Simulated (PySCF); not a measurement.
C3H9OSi, charge -1, quintet, at a GFN2-xTB geometry of the parent state (a state made from the parent by changing its charge; the spin is typed, not shown lowest); HF/STO-3G (PySCF).

Here is a job for PySCF.
```python
from pyscf import gto, scf

mol = gto.M(
    atom='''
C    -0.59511125    1.47704196   -0.91929580
Si    0.04681583    0.06294566    0.22966440
C     1.54044299   -0.63845232   -0.77480910
C    -1.29351204   -1.30673132   -0.01396323
O     0.34393828    0.46243812    1.68725803
H    -0.79483225    1.16009724   -1.94158935
H    -1.51677633    1.89790222   -0.52136093
H     0.13130142    2.28653779   -0.96382848
H     1.93975327   -1.52615906   -0.28750007
H     1.29532093   -0.91042244   -1.80017438
H     2.34590608    0.09273565   -0.81399341
H    -1.47838531   -1.56449408   -1.05550380
H    -2.24102937   -0.98891617    0.41748374
H    -0.99910443   -2.21917530    0.50150953
''',
    basis='sto-3g',
    charge=-1,
    spin=4,
    verbose=4,
)

mf = scf.UHF(mol)
mf.kernel()
```

**Question.** What does PySCF print? Leave out banner, timings and long lists.

**Answer.** 
```
PySCF version 2.14.0

[INPUT] verbose = 4
[INPUT] num. atoms = 14
[INPUT] num. electrons = 50
[INPUT] charge = -1
[INPUT] spin (= nelec alpha-beta = 2S) = 4
[INPUT] symmetry False subgroup None
[INPUT] Mole.unit = angstrom
[INPUT] Symbol           X                Y                Z      unit          X                Y                Z       unit  Magmom
[...]
nuclear repulsion = 239.125635461365
number of shells = 26
number of NR pGTOs = 114
number of NR cGTOs = 38
basis = sto-3g
ecp = {}

******** <class 'pyscf.scf.uhf.UHF'> ********
method = UHF
initial guess = minao
damping factor = 0
level_shift factor = 0
DIIS = <class 'pyscf.scf.diis.CDIIS'>
diis_start_cycle = 1
diis_space = 8
diis_damp = 0
SCF conv_tol = 1e-09
SCF conv_tol_grad = None
SCF max_cycles = 50
direct_scf = True
direct_scf_tol = 1e-13
number electrons alpha = 27  beta = 23
Set gradient conv threshold to 3.16228e-05
init E= -476.981851113724

cycle= 1 E= -475.533421370458  delta_E= 1.45  |g|= 0.532  |ddm|= 4.29

cycle= 2 E= -475.531831795723  delta_E= 0.00159  |g|= 0.875  |ddm|= 2.36

cycle= 3 E= -475.983871768206  delta_E= -0.452  |g|= 0.257  |ddm|= 1.09

cycle= 4 E= -476.047805167465  delta_E= -0.0639  |g|= 0.0998  |ddm|= 0.631

cycle= 5 E= -476.069576645443  delta_E= -0.0218  |g|= 0.052  |ddm|= 0.518

cycle= 6 E= -476.081721484263  delta_E= -0.0121  |g|= 0.0292  |ddm|= 0.545

cycle= 7 E= -476.085613593725  delta_E= -0.00389  |g|= 0.0121  |ddm|= 0.367

cycle= 8 E= -476.086260767493  delta_E= -0.000647  |g|= 0.00622  |ddm|= 0.12

cycle= 9 E= -476.086418905907  delta_E= -0.000158  |g|= 0.00229  |ddm|= 0.0764

cycle= 10 E= -476.086435911888  delta_E= -1.7e-05  |g|= 0.000921  |ddm|= 0.0137

cycle= 11 E= -476.08643865502  delta_E= -2.74e-06  |g|= 0.000508  |ddm|= 0.00546

cycle= 12 E= -476.086439879354  delta_E= -1.22e-06  |g|= 0.000313  |ddm|= 0.005

cycle= 13 E= -476.086440512158  delta_E= -6.33e-07  |g|= 0.000188  |ddm|= 0.00402

cycle= 14 E= -476.08644081793  delta_E= -3.06e-07  |g|= 0.000128  |ddm|= 0.00338

cycle= 15 E= -476.086440938799  delta_E= -1.21e-07  |g|= 0.000113  |ddm|= 0.00157

cycle= 16 E= -476.086441060061  delta_E= -1.21e-07  |g|= 0.000102  |ddm|= 0.00178

cycle= 17 E= -476.086441260175  delta_E= -2e-07  |g|= 9.1e-05  |ddm|= 0.00336

cycle= 18 E= -476.086441454627  delta_E= -1.94e-07  |g|= 8.42e-05  |ddm|= 0.00369

cycle= 19 E= -476.08644154368  delta_E= -8.91e-08  |g|= 8.36e-05  |ddm|= 0.00179

[...]

cycle= 22 E= -476.086441874278  delta_E= -1.84e-07  |g|= 8.33e-05  |ddm|= 0.00376

cycle= 23 E= -476.086442019384  delta_E= -1.45e-07  |g|= 8.32e-05  |ddm|= 0.00296

cycle= 24 E= -476.086442598236  delta_E= -5.79e-07  |g|= 8.3e-05  |ddm|= 0.0118

cycle= 25 E= -476.086444036956  delta_E= -1.44e-06  |g|= 8.28e-05  |ddm|= 0.0297

cycle= 26 E= -476.08644414388  delta_E= -1.07e-07  |g|= 8.21e-05  |ddm|= 0.00222

cycle= 27 E= -476.086447680448  delta_E= -3.54e-06  |g|= 0.000104  |ddm|= 0.0751

cycle= 28 E= -476.086447424323  delta_E= 2.56e-07  |g|= 8.96e-05  |ddm|= 0.00566

cycle= 29 E= -476.086449391362  delta_E= -1.97e-06  |g|= 0.000121  |ddm|= 0.0435

cycle= 30 E= -476.086449105121  delta_E= 2.86e-07  |g|= 0.000108  |ddm|= 0.00647

cycle= 31 E= -476.086448726159  delta_E= 3.79e-07  |g|= 9.94e-05  |ddm|= 0.00846

cycle= 32 E= -476.086449057545  delta_E= -3.31e-07  |g|= 0.000105  |ddm|= 0.00737

cycle= 33 E= -476.086448472856  delta_E= 5.85e-07  |g|= 8.27e-05  |ddm|= 0.013

cycle= 34 E= -476.086456441364  delta_E= -7.97e-06  |g|= 0.00207  |ddm|= 0.41

cycle= 35 E= -476.086456817009  delta_E= -3.76e-07  |g|= 0.000548  |ddm|= 0.195

cycle= 36 E= -476.086448958389  delta_E= 7.86e-06  |g|= 0.000222  |ddm|= 0.204

cycle= 37 E= -476.086458647817  delta_E= -9.69e-06  |g|= 0.00142  |ddm|= 0.352

cycle= 38 E= -476.08645692062  delta_E= 1.73e-06  |g|= 0.000357  |ddm|= 0.153

cycle= 39 E= -476.086454765996  delta_E= 2.15e-06  |g|= 6.73e-05  |ddm|= 0.0632

cycle= 40 E= -476.086460725823  delta_E= -5.96e-06  |g|= 0.000799  |ddm|= 0.216

cycle= 41 E= -476.086460418565  delta_E= 3.07e-07  |g|= 0.000407  |ddm|= 0.0388

cycle= 42 E= -476.086459910646  delta_E= 5.08e-07  |g|= 0.000251  |ddm|= 0.0227

cycle= 43 E= -476.086463523316  delta_E= -3.61e-06  |g|= 0.00056  |ddm|= 0.185

cycle= 44 E= -476.086463631073  delta_E= -1.08e-07  |g|= 0.000124  |ddm|= 0.0221

cycle= 45 E= -476.086464433026  delta_E= -8.02e-07  |g|= 0.00026  |ddm|= 0.0681

cycle= 46 E= -476.086464620673  delta_E= -1.88e-07  |g|= 0.000166  |ddm|= 0.014

cycle= 47 E= -476.08646490875  delta_E= -2.88e-07  |g|= 3.2e-05  |ddm|= 0.0357

cycle= 48 E= -476.086464910963  delta_E= -2.21e-09  |g|= 0.000164  |ddm|= 0.00632

cycle= 49 E= -476.086465045753  delta_E= -1.35e-07  |g|= 6.64e-05  |ddm|= 0.0287

cycle= 50 E= -476.086465069344  delta_E= -2.36e-08  |g|= 5.29e-05  |ddm|= 0.0103
SCF not converged.
SCF energy = -476.086465069344 after 50 cycles  <S^2> = 6.0202713  2S+1 = 5.008102
```

The run did not converge; its last values are not results.
